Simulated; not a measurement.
A set of 12 reactions (ligand exchange), with CCSD(T)/CBS values in kJ/mol:

```json
{"reaction": "`CS[SiH2]CF` + HBr → `FC[SiH2]Br` + CH₃SH", "ΔE": "-35.9"}
{"reaction": "`C[CH2][In]([NH2])[NH2]` + HBr → `[NH2][In]([NH2])[Br]` + `CC`", "ΔE": "-167.2"}
{"reaction": "`[NH2][Zn][N]([SiH3])[SiH3]` + `CNC` → `C[N](C)[Zn][NH2]` + `[SiH3]N[SiH3]`", "ΔE": "39.4"}
{"reaction": "`F[SiH2]/C=C/[SiH3]` + `B[SiH2]O` → `B[SiH2]O[SiH2]F` + `C=C[SiH3]`", "ΔE": "-128.7"}
{"reaction": "`FC(F)([SiH3])[SiH3]` + `CC(N)O` → `CC(N)O[SiH3]` + `FC(F)[SiH3]`", "ΔE": "-115.3"}
{"reaction": "`C[Se][SiH]([Se]C)[Se]C` + PH₃ → `C[Se]P` + `C[Se][SiH2][Se]C`", "ΔE": "61.9"}
{"reaction": "`[F][W](=[S])([Cl])([Cl])[Cl]` + CH₃OH → `C[O][W]([F])(=[S])([Cl])[Cl]` + HCl", "ΔE": "-15.0"}
{"reaction": "`Cl[SiH2]C[SiH2]Cl` + `CO[SiH](F)S` → `CO[SiH](F)S[SiH2]Cl` + `C[SiH2]Cl`", "ΔE": "-62.1"}
{"reaction": "`CB[NH][GaH2]` + `[OH][SbH2]` → `[GaH2][O][SbH2]` + `CBN`", "ΔE": "-37.3"}
{"reaction": "`C=C[SiH2]BF` + HI → `C=C[SiH2]I` + `BF`", "ΔE": "-122.4"}
{"reaction": "`[OH][GaH][BH][SiH3]` + `OCS` → `[SiH3]BOCS` + `[OH][GaH2]`", "ΔE": "-150.5"}
{"reaction": "`CCSP` + `C1N[SiH2]1` → `PN1C[SiH2]1` + `CCS`", "ΔE": "13.7"}
```

Isolated molecules relaxed with PBE0-D4/def2-TZVP; ΔE leaves out vibrations. CCSD(T)/CBS is the MP2 limit (def2-TZVPP, def2-QZVPP) plus CCSD(T) − MP2 in def2-TZVPP, frozen cores. This one scheme is used for every species. Functionals use def2-TZVPP. B3LYP here is the variant with VWN-RPA as its local correlation; programs differ in this. def2 core potentials past Kr. For Br, Ga, I, In, Sb, Se, W outer-core shells are correlated without core-valence functions, which leaves a few kJ/mol of doubt a bond. Scalar relativity is left out up to krypton. One conformer a species, not always the lowest.

(1) Give the mean, mean absolute and largest difference (level minus CCSD(T)/CBS, kJ/mol) for: PBE-D4, r2SCAN-D4, PBE0-D4, ωB97X-V, ωB97M-V, PBE, r2SCAN, PBE0, B3LYP, MP2/def2-QZVPP, SCS-MP2/def2-QZVPP, HF/CBS(def2), MP2/CBS(def2), CCSD/CBS(def2). (Estimate.)

The largest T1 diagnostic in the set is 0.021, for `C[O][W]([F])(=[S])([Cl])[Cl]` (customary mark 0.02).

CCSD(T)/CBS is a level of theory with its own doubt, and the functionals carry their triple-zeta basis error, so these figures describe this set and don't rank the functionals.

Results:

(1) The calculation gave: 
| level | mean | mean absolute | largest |
| --- | --- | --- | --- |
| PBE-D4 | 3.9 | 6.9 | 17.0 |
| r2SCAN-D4 | -0.9 | 4.4 | -8.4 |
| PBE0-D4 | 1.8 | 4.1 | 10.0 |
| ωB97X-V | -1.7 | 3.9 | 8.2 |
| ωB97M-V | -1.4 | 2.9 | -9.4 |
| PBE | 2.9 | 7.6 | 17.4 |
| r2SCAN | -1.2 | 4.6 | -9.5 |
| PBE0 | 0.9 | 5.2 | -12.1 |
| B3LYP | -3.9 | 6.0 | -19.1 |
| MP2/def2-QZVPP | -1.9 | 4.4 | -14.8 |
| SCS-MP2/def2-QZVPP | -3.3 | 4.3 | -9.5 |
| HF/CBS(def2) | -12.5 | 14.4 | -34.1 |
| MP2/CBS(def2) | -1.6 | 4.6 | -18.1 |
| CCSD/CBS(def2) | -1.2 | 1.9 | -3.2 |

Wall times of runs on species here (2 to 17 atoms): PBE-D4/def2-TZVPP single point (47 runs), 0.25 to 16 s each on 2 to 4 threads, plus one NVIDIA H100 GPU for 4 of the runs; r2SCAN-D4/def2-TZVPP single point (47 runs), 0.6 to 15 s each on 2 to 4 threads, plus one NVIDIA H100 GPU for 4 of the runs; B97M-V/def2-TZVPP single point (43 runs), 0.7 to 21 s each on 2 to 4 threads, plus one NVIDIA H100 GPU for 2 of the runs; wB97M-V/def2-TZVPP single point (47 runs), 0.8 to 30 s each on 2 to 4 threads, plus one NVIDIA H100 GPU for 4 of the runs; PBE0-D4/def2-TZVP relaxation (47 runs), 0.65 s to 2.8 min each on 2 to 4 threads, plus one NVIDIA H100 GPU for 5 of the runs; PBE0-D4/def2-TZVP vibrational analysis (42 runs), 1.5 s to 5.4 min each on 2 to 4 threads, plus one NVIDIA H100 GPU for 2 of the runs. They ran on various AMD EPYC, Arm Neoverse and Intel Xeon processors (where recorded). Some hosts and some GPUs were shared with other jobs. The program was a development build.
